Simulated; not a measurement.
A set of 12 reactions (hydrogenolysis), with CCSD(T)/CBS values in kJ/mol:

| reaction | ΔE |
| --- | --- |
| `C[N](C)[InH][F]` + H₂ → `[F][InH2]` + `CNC` | 2.5 |
| `C=C[SiH]([SiH3])Cl` + H₂ → `[SiH3][SiH2]Cl` + `C=C` | -11.7 |
| `[OH][Sn]([OH])([Br])[Br]` + H₂ → `[OH][SnH]([OH])[Br]` + HBr | 80.6 |
| `CC(C)CC(C)C(C)C` + H₂ → `CCCC(C)C` + `CCC` | -59.7 |
| `CC(C)CC(C)C(C)C` + H₂ → `CC(C)CCC(C)C` + CH₄ | -75.7 |
| `CC(=O)OB(Cl)Cl` + H₂ → `CC(=O)OBCl` + HCl | 47.4 |
| `SCC1CO1` + H₂ → `CC1CO1` + H₂S | -69.9 |
| `C=C[SiH]([SiH3])Cl` + H₂ → `C=C[SiH2][SiH3]` + HCl | 79.6 |
| `CC(=O)OB(Cl)Cl` + H₂ → `ClBCl` + `CC(=O)O` | 63.6 |
| `C=C[SiH]([SiH3])Cl` + H₂ → `C=C[SiH2]Cl` + SiH₄ | -20.1 |
| `[OH][Sn]([OH])([Br])[Br]` + H₂ → `[OH][SnH]([Br])[Br]` + H₂O | 0.2 |
| `CC(C)CC(C)C(C)C` + H₂ → `CCC(C)CC(C)C` + CH₄ | -73.2 |

Computed with an electronic-structure code on PBE0-D4/def2-TZVP structures; ΔE is electronic, products minus reactants. CCSD(T)/CBS is the MP2 limit (def2-TZVPP, def2-QZVPP) plus CCSD(T) − MP2 in def2-TZVPP, frozen cores. This one scheme is used for every species. Functionals use def2-TZVPP. B3LYP here is the variant with VWN-RPA as its local correlation; programs differ in this. Elements past krypton have def2 core potentials. For Br, In, Sn outer-core shells are correlated without core-valence functions, which leaves a few kJ/mol of doubt a bond. Scalar relativity is left out up to krypton. Each species was taken in one conformer, which may not be the lowest.

(1) Give the mean, mean absolute and largest difference (level minus CCSD(T)/CBS, kJ/mol) for: r2SCAN-D4, PBE0-D4, B3LYP-D4, ωB97X-V, ωB97M-V, B2PLYP, PBE, r2SCAN, PBE0, MP2/def2-TZVPP, SCS-MP2/def2-TZVPP, HF/def2-QZVPP, MP2/def2-QZVPP, MP2/CBS(def2). (An estimate is asked.)

The largest T1 diagnostic in the set is 0.016, for `[F][InH2]` (customary mark 0.02).

CCSD(T)/CBS is a level of theory with its own doubt, and the functionals carry their triple-zeta basis error, so these figures describe this set and don't rank the functionals.

Results:

(1) Computed: 
| level | mean | mean absolute | largest |
| --- | --- | --- | --- |
| r2SCAN-D4 | 0.5 | 4.5 | 10.0 |
| PBE0-D4 | -3.6 | 5.7 | -18.1 |
| B3LYP-D4 | -2.9 | 3.9 | -12.4 |
| ωB97X-V | -4.1 | 4.1 | -16.2 |
| ωB97M-V | -3.3 | 3.9 | -16.6 |
| B2PLYP | -8.4 | 8.4 | -19.6 |
| PBE | -7.5 | 9.2 | -21.3 |
| r2SCAN | -2.0 | 5.0 | -11.8 |
| PBE0 | -10.9 | 11.2 | -24.8 |
| MP2/def2-TZVPP | 4.2 | 4.7 | 8.3 |
| SCS-MP2/def2-TZVPP | -2.3 | 2.7 | -10.4 |
| HF/def2-QZVPP | -27.8 | 27.8 | -48.7 |
| MP2/def2-QZVPP | 6.0 | 6.1 | 9.0 |
| MP2/CBS(def2) | 7.3 | 7.3 | 11.6 |

Wall times of runs on species here (2 to 29 atoms): PBE0-D4/def2-TZVPP single point (29 runs), 0.05 to 12 s each on 2 to 6 threads, plus one NVIDIA H100 GPU for 4 of the runs; wB97X-V/def2-TZVPP single point (29 runs), 0.15 to 14 s each on 2 to 6 threads, plus one NVIDIA H100 GPU for 4 of the runs; PBE0-D4/def2-TZVP relaxation (29 runs), 0.15 s to 2 min each on 2 to 6 threads, plus one NVIDIA H100 GPU for 5 of the runs; PBE0-D4/def2-TZVP vibrational analysis (25 runs), 0.15 s to 4 min each on 2 to 4 threads, plus one NVIDIA H100 GPU for one of the runs. They ran on various AMD EPYC, Arm Neoverse and Intel Xeon processors (where recorded). Some hosts and some GPUs were shared with other jobs. The program was a development build.
